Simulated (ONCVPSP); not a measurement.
# Transferability test, ONCV potential for Au

- Element: gold
- Generator: ONCVPSP 4.0.1
- Type: optimised norm-conserving Vanderbilt (ONCV)
- Functional: PBEsol
- Relativity: scalar-relativistic
- Frozen core: [Kr] 4d10
- Valence charge: 33
- Reference configuration: 4f14 5s2 5p6 5d8 (charge +3)
- Partial waves: 5s: rc 1.30 bohr, ncon 3, nbas 7, qcut 9.1 1/bohr, 2 projectors, debl 2.1 Ha; 5p: rc 1.70 bohr, ncon 4, nbas 8, qcut 7.1 1/bohr, 1 projector; 5d: rc 1.30 bohr, ncon 5, nbas 10, qcut 6.2 1/bohr, 2 projectors, debl 4 Ha; 4f: rc 0.85 bohr, ncon 3, nbas 8, qcut 21 1/bohr, 2 projectors, debl 1.9 Ha
- Local potential: polynomial inside 0.55 bohr (lpopt 4, dvloc0 4 Ha)
- Core correction: Teter function, fcfact 3.25, rcfact 1.05

In the s channel the program set the typed energies aside and used -5.318, 0.250 Ha. In the f channel the program set the typed energies aside and used -4.329, 0.250 Ha.

Energies are relative to the spin-unpolarised reference configuration 4f14 5s2 5p6 5d8; without spin polarisation the order of configurations can differ from experiment. Not all tests gave a result: 1 of 4 tests not solved or not reliable.

```json
{"valence configuration": "4f14 5s2 5p6 5d10 6s1", "charge": "0", "ΔE all-electron (eV)": "-64.585", "error AE − PS (meV)": "+15"}
{"valence configuration": "4f14 5s2 5p6 5d10", "charge": "+1", "ΔE all-electron (eV)": "-55.146", "error AE − PS (meV)": "+11"}
{"valence configuration": "4f14 5s2 5p6 5d9", "charge": "+2", "ΔE all-electron (eV)": "-33.908", "error AE − PS (meV)": "+7.9"}
```

Levels in the configuration 4f14 5s2 5p6 5d10:

```
level  all-electron (eV)  pseudo (eV)
   4f            -89.654      -89.816
   5s           -116.949     -116.979
   5p            -68.369      -68.375
   5d            -15.357      -15.356
```

Note: ghosts flagged at negative energy: s at -575.4 eV, p at -222.3 eV; GHOST(+) flagged for d at 287.2 eV. A true bound ghost makes a file unfit for plane-wave use.

The ONCVPSP run behind this took 6.8 s of wall time on one thread (processor not recorded).
